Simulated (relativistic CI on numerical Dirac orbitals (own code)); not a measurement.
**Mt XXX: q coefficients and field-shift factors**

Computed by Dirac-Coulomb-Breit CI, separate exchange-only KLI orbitals for each configuration, derivatives by finite differences, unscaled Slater integrals, QED left out (own radial code, finite nucleus).

Configurations in the expansion (outside the closed core [Xe] 4f14): 5d10.5f.6s, 5d10.5f2, 5d10.6s2, 5d10.5f.6p, 5d10.6s.6p, 5d10.5f.6d, 5d9.5f2.6s, 5d10.6p2. Levels of other configurations are missing.

With x = (α/α₀)² − 1 an excitation energy changes as ω = ω₀ + qx; K = 2q/ω₀ is the relative enhancement. Terms are leading LS components, so labels can repeat. The field-shift factor is F = δν/δ⟨r²⟩ for the transition from the lowest level.

Lowest level 5d10.5f2 3H_4.

```csv
Level,ω₀ (cm⁻¹),q (cm⁻¹),F (GHz/fm²)
5d10.5f2 3F_2,16689,311.8,5.44
5d10.5f2 3H_5,54401,48020,28.3
5d10.5f2 3P_0,61687,-11270,94.6
5d10.5f2 1G_4,63317,46140,31.8
5d10.5f2 3F_3,64168,47360,31.1
5d10.5f2 3H_6,84164,55080,36.5
5d10.5f2 3P_2,88108,45600,35.3
5d10.5f.6s 3F°_2,93870,-1.329e+06,8300
5d10.5f.6s 3F°_3,99623,-1.324e+06,8270
5d10.5f2 3P_1,99801,46180,39.1
5d10.5f2 3F_4,121970,95420,60.1
5d10.5f2 1I_6,124197,87060,56.2
5d10.5f2 3P_2,148779,92730,65.8
5d10.5f.6s 3F°_4,151397,-1.281e+06,8330
5d10.5f.6s 1F°_3,161907,-1.272e+06,8270
5d10.6s2 1S_0,181176,-1.274e+06,8220
5d10.6s2 1S_0,218237,-1.295e+06,8360
5d10.5f.6p 3G_3,467490,-1.222e+06,1810
5d10.5f.6p 3F_2,479998,-1.207e+06,1790
5d10.5f.6p 3D_3,530247,-1.167e+06,1830
5d10.5f.6p 3G_4,536691,-1.161e+06,1820
5d10.6s.6p 3P°_0,538291,-2.567e+06,10100
5d10.6s.6p 3P°_1,571036,-2.554e+06,10100
```

At this charge transitions that keep the count of f electrons are usually good to a few per cent. Terms inside the open d or f shell come out 10 to 20 % too wide with unscaled integrals. Levels that differ in their count of f electrons can be misplaced by several ten thousand cm⁻¹, since the correlation energy of f electrons is missing or only estimated; rates across such gaps can be off by orders of magnitude.

Q: Which transition from the lowest level has the largest |K|?

A: 5d10.5f.6s 3F°_2 at 93870 cm⁻¹, K = -28.3.
